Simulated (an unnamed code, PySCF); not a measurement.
Molecule: NO, net charge 0, doublet state. 
Structure (B3LYP-D3(BJ)/def2-TZVP (unnamed code) minimum search):
SMILES: [N][O]
```xyz
2

N      0.0000     0.0000    -0.6106
O      0.0000     0.0000     0.5343
```
Charge 0, spin multiplicity 2.

Total electronic energies in hartree. Valence correlation only, unless marked. UHF or UKS for open shells. No spin-orbit coupling. No relativistic terms. CBS(X,Y): correlation extrapolated as X^-3; Hartree-Fock from the larger set (for Q and 5 zeta extrapolated as (X+1)exp(-9√X)). The bracket is a focal-point correction in the basis named.

 The program attaches cautions to coupled-cluster runs of this state: large orbital response.

```csv
level,program,energy (Eh)
HF/def2-TZVPD,PySCF,-129.30391
RI-HF/aug-cc-pVQZ,unnamed code,-129.30768
PBE0-D3(BJ)/def2-TZVP,unnamed code + dftd3,-129.80681
PBE0-D4/def2-TZVP,unnamed code + dftd4,-129.80680
BHLYP-D4/def2-TZVPD,unnamed code + dftd4,-129.87962
TPSSh-D4/def2-TZVPD,PySCF + dftd4,-129.94923
B2GP-PLYP/def2-TZVPD,unnamed code,-129.84081
MP2/aug-cc-pVQZ,unnamed code,-129.73645
RI-MP2/aug-cc-pVQZ,unnamed code,-129.73625
RI-MP2/def2-TZVPP,unnamed code,-129.69699
CCSD/cc-pVDZ,unnamed code,-129.58661
CCSD(T)/aug-cc-pVDZ,unnamed code,-129.62423
"RI-MP2/CBS(aug-cc-pVTZ,aug-cc-pVQZ)+[CCSD(T)-MP2]/aug-cc-pVTZ",unnamed code,-129.7790
"RI-MP2/CBS(aug-cc-pVTZ,aug-cc-pVQZ)+[CCSD(T)-MP2]/aug-cc-pVQZ",unnamed code,-129.7767
"CCSD(T)/CBS(cc-pVQZ,cc-pV5Z)",unnamed code,-129.7778
```

Totals of different functionals don't rank their quality; only differences between species are comparable.
